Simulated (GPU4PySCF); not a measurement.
Hf(Cp)2(Cl)2 (C₁₀H₁₀Cl₂Hf), SMILES [Cl][Hf+2][Cl].c1cc[cH-]c1.c1cc[cH-]c1 (of its parts, which are bonded in the computed structure), neutral, multiplicity 1.

Coordinates come from a PBE-D3(BJ)/def2-TZVP optimisation. The spin state was assumed, not searched. The isomer is the one that the SMILES or the coordinates give; other isomers of the formula were not compared. The def2 effective core potentials stand for the cores of Hf; spin–orbit coupling is left out.

Method: PBE-D3(BJ)/def2-TZVP run with GPU4PySCF.

Frequencies are harmonic and unscaled.

Computed normal modes with their intensities:
```json
[
 {"mode": "1", "ν (cm⁻¹)": "20", "IR (km/mol)": "0.3", "moving atoms (share of kinetic energy)": "C 64 %, Cl 18 %, H 18 %"},
 {"mode": "2", "ν (cm⁻¹)": "43", "IR (km/mol)": "0.0", "moving atoms (share of kinetic energy)": "C 75 %, H 22 %"},
 {"mode": "3", "ν (cm⁻¹)": "107", "IR (km/mol)": "1.6", "moving atoms (share of kinetic energy)": "Cl 87 %, C 10 %"},
 {"mode": "4", "ν (cm⁻¹)": "123", "IR (km/mol)": "0.3", "moving atoms (share of kinetic energy)": "C 41 %, Hf 31 %, Cl 22 %"},
 {"mode": "5", "ν (cm⁻¹)": "134", "IR (km/mol)": "0.0", "moving atoms (share of kinetic energy)": "C 58 %, Hf 23 %, Cl 11 %"},
 {"mode": "6", "ν (cm⁻¹)": "136", "IR (km/mol)": "0.0", "moving atoms (share of kinetic energy)": "Cl 64 %, C 31 %"},
 {"mode": "7", "ν (cm⁻¹)": "154", "IR (km/mol)": "2.6", "moving atoms (share of kinetic energy)": "Cl 60 %, C 24 %, Hf 15 %"},
 {"mode": "8", "ν (cm⁻¹)": "232", "IR (km/mol)": "1.5", "moving atoms (share of kinetic energy)": "C 77 %, H 18 %"},
 {"mode": "9", "ν (cm⁻¹)": "244", "IR (km/mol)": "8.4", "moving atoms (share of kinetic energy)": "C 80 %, H 16 %"},
 {"mode": "10", "ν (cm⁻¹)": "266", "IR (km/mol)": "2.2", "moving atoms (share of kinetic energy)": "C 78 %, H 17 %"},
 {"mode": "11", "ν (cm⁻¹)": "269", "IR (km/mol)": "7.4", "moving atoms (share of kinetic energy)": "C 71 %, H 17 %, Cl 11 %"},
 {"mode": "12", "ν (cm⁻¹)": "284", "IR (km/mol)": "21.3", "moving atoms (share of kinetic energy)": "C 55 %, Hf 36 %, H 9 %"},
 {"mode": "13", "ν (cm⁻¹)": "290", "IR (km/mol)": "0.0", "moving atoms (share of kinetic energy)": "C 73 %, H 15 %, Hf 8 %"},
 {"mode": "14", "ν (cm⁻¹)": "317", "IR (km/mol)": "42.6", "moving atoms (share of kinetic energy)": "Cl 71 %, Hf 21 %"},
 {"mode": "15", "ν (cm⁻¹)": "326", "IR (km/mol)": "33.0", "moving atoms (share of kinetic energy)": "Cl 79 %, Hf 14 %"},
 {"mode": "16", "ν (cm⁻¹)": "600", "IR (km/mol)": "0.2", "moving atoms (share of kinetic energy)": "C 85 %, H 15 %"},
 {"mode": "17", "ν (cm⁻¹)": "602", "IR (km/mol)": "1.3", "moving atoms (share of kinetic energy)": "C 85 %, H 15 %"},
 {"mode": "18", "ν (cm⁻¹)": "604", "IR (km/mol)": "0.8", "moving atoms (share of kinetic energy)": "C 83 %, H 17 %"},
 {"mode": "19", "ν (cm⁻¹)": "606", "IR (km/mol)": "0.2", "moving atoms (share of kinetic energy)": "C 82 %, H 18 %"},
 {"mode": "20", "ν (cm⁻¹)": "786", "IR (km/mol)": "2.7", "moving atoms (share of kinetic energy)": "H 79 %, C 21 %"},
 {"mode": "21", "ν (cm⁻¹)": "787", "IR (km/mol)": "21.9", "moving atoms (share of kinetic energy)": "H 80 %, C 20 %"},
 {"mode": "22", "ν (cm⁻¹)": "795", "IR (km/mol)": "228.7", "moving atoms (share of kinetic energy)": "H 87 %, C 13 %"},
 {"mode": "23", "ν (cm⁻¹)": "800", "IR (km/mol)": "31.9", "moving atoms (share of kinetic energy)": "H 86 %, C 14 %"},
 {"mode": "24", "ν (cm⁻¹)": "801", "IR (km/mol)": "15.5", "moving atoms (share of kinetic energy)": "H 79 %, C 21 %"},
 {"mode": "25", "ν (cm⁻¹)": "806", "IR (km/mol)": "29.7", "moving atoms (share of kinetic energy)": "H 81 %, C 19 %"},
 {"mode": "26", "ν (cm⁻¹)": "830", "IR (km/mol)": "0.2", "moving atoms (share of kinetic energy)": "C 85 %, H 15 %"},
 {"mode": "27", "ν (cm⁻¹)": "830", "IR (km/mol)": "0.0", "moving atoms (share of kinetic energy)": "C 85 %, H 15 %"},
 {"mode": "28", "ν (cm⁻¹)": "831", "IR (km/mol)": "0.0", "moving atoms (share of kinetic energy)": "C 86 %, H 14 %"},
 {"mode": "29", "ν (cm⁻¹)": "833", "IR (km/mol)": "0.9", "moving atoms (share of kinetic energy)": "C 85 %, H 15 %"},
 {"mode": "30", "ν (cm⁻¹)": "882", "IR (km/mol)": "0.6", "moving atoms (share of kinetic energy)": "H 85 %, C 15 %"},
 {"mode": "31", "ν (cm⁻¹)": "885", "IR (km/mol)": "1.1", "moving atoms (share of kinetic energy)": "H 85 %, C 15 %"},
 {"mode": "32", "ν (cm⁻¹)": "894", "IR (km/mol)": "0.1", "moving atoms (share of kinetic energy)": "H 82 %, C 18 %"},
 {"mode": "33", "ν (cm⁻¹)": "895", "IR (km/mol)": "1.6", "moving atoms (share of kinetic energy)": "H 83 %, C 17 %"},
 {"mode": "34", "ν (cm⁻¹)": "1006", "IR (km/mol)": "14.3", "moving atoms (share of kinetic energy)": "H 68 %, C 32 %"},
 {"mode": "35", "ν (cm⁻¹)": "1009", "IR (km/mol)": "12.4", "moving atoms (share of kinetic energy)": "H 68 %, C 32 %"},
 {"mode": "36", "ν (cm⁻¹)": "1014", "IR (km/mol)": "12.9", "moving atoms (share of kinetic energy)": "H 70 %, C 30 %"},
 {"mode": "37", "ν (cm⁻¹)": "1014", "IR (km/mol)": "3.2", "moving atoms (share of kinetic energy)": "H 70 %, C 30 %"},
 {"mode": "38", "ν (cm⁻¹)": "1057", "IR (km/mol)": "0.4", "moving atoms (share of kinetic energy)": "H 83 %, C 17 %"},
 {"mode": "39", "ν (cm⁻¹)": "1057", "IR (km/mol)": "0.1", "moving atoms (share of kinetic energy)": "H 84 %, C 16 %"},
 {"mode": "40", "ν (cm⁻¹)": "1061", "IR (km/mol)": "0.2", "moving atoms (share of kinetic energy)": "H 83 %, C 17 %"},
 {"mode": "41", "ν (cm⁻¹)": "1061", "IR (km/mol)": "1.3", "moving atoms (share of kinetic energy)": "H 83 %, C 17 %"},
 {"mode": "42", "ν (cm⁻¹)": "1129", "IR (km/mol)": "0.7", "moving atoms (share of kinetic energy)": "C 89 %, H 11 %"},
 {"mode": "43", "ν (cm⁻¹)": "1131", "IR (km/mol)": "0.1", "moving atoms (share of kinetic energy)": "C 89 %, H 11 %"},
 {"mode": "44", "ν (cm⁻¹)": "1244", "IR (km/mol)": "0.0", "moving atoms (share of kinetic energy)": "H 77 %, C 23 %"},
 {"mode": "45", "ν (cm⁻¹)": "1246", "IR (km/mol)": "0.0", "moving atoms (share of kinetic energy)": "H 77 %, C 23 %"},
 {"mode": "46", "ν (cm⁻¹)": "1364", "IR (km/mol)": "0.1", "moving atoms (share of kinetic energy)": "C 89 %, H 11 %"},
 {"mode": "47", "ν (cm⁻¹)": "1366", "IR (km/mol)": "0.1", "moving atoms (share of kinetic energy)": "C 89 %, H 11 %"},
 {"mode": "48", "ν (cm⁻¹)": "1370", "IR (km/mol)": "0.9", "moving atoms (share of kinetic energy)": "C 90 %, H 10 %"},
 {"mode": "49", "ν (cm⁻¹)": "1371", "IR (km/mol)": "0.0", "moving atoms (share of kinetic energy)": "C 90 %, H 10 %"},
 {"mode": "50", "ν (cm⁻¹)": "1428", "IR (km/mol)": "3.0", "moving atoms (share of kinetic energy)": "C 68 %, H 32 %"},
 {"mode": "51", "ν (cm⁻¹)": "1429", "IR (km/mol)": "0.7", "moving atoms (share of kinetic energy)": "C 67 %, H 33 %"},
 {"mode": "52", "ν (cm⁻¹)": "1435", "IR (km/mol)": "3.8", "moving atoms (share of kinetic energy)": "C 70 %, H 30 %"},
 {"mode": "53", "ν (cm⁻¹)": "1436", "IR (km/mol)": "2.2", "moving atoms (share of kinetic energy)": "C 70 %, H 30 %"},
 {"mode": "54", "ν (cm⁻¹)": "3162", "IR (km/mol)": "0.2", "moving atoms (share of kinetic energy)": "H 92 %, C 8 %"},
 {"mode": "55", "ν (cm⁻¹)": "3164", "IR (km/mol)": "0.2", "moving atoms (share of kinetic energy)": "H 92 %, C 8 %"},
 {"mode": "56", "ν (cm⁻¹)": "3170", "IR (km/mol)": "0.5", "moving atoms (share of kinetic energy)": "H 92 %, C 8 %"},
 {"mode": "57", "ν (cm⁻¹)": "3171", "IR (km/mol)": "0.4", "moving atoms (share of kinetic energy)": "H 92 %, C 8 %"},
 {"mode": "58", "ν (cm⁻¹)": "3179", "IR (km/mol)": "0.1", "moving atoms (share of kinetic energy)": "H 91 %, C 9 %"},
 {"mode": "59", "ν (cm⁻¹)": "3181", "IR (km/mol)": "0.0", "moving atoms (share of kinetic energy)": "H 91 %, C 9 %"},
 {"mode": "60", "ν (cm⁻¹)": "3186", "IR (km/mol)": "0.3", "moving atoms (share of kinetic energy)": "H 91 %, C 9 %"},
 {"mode": "61", "ν (cm⁻¹)": "3186", "IR (km/mol)": "0.3", "moving atoms (share of kinetic energy)": "H 91 %, C 9 %"},
 {"mode": "62", "ν (cm⁻¹)": "3197", "IR (km/mol)": "0.6", "moving atoms (share of kinetic energy)": "H 91 %, C 9 %"},
 {"mode": "63", "ν (cm⁻¹)": "3197", "IR (km/mol)": "0.6", "moving atoms (share of kinetic energy)": "H 91 %, C 9 %"}
]
```
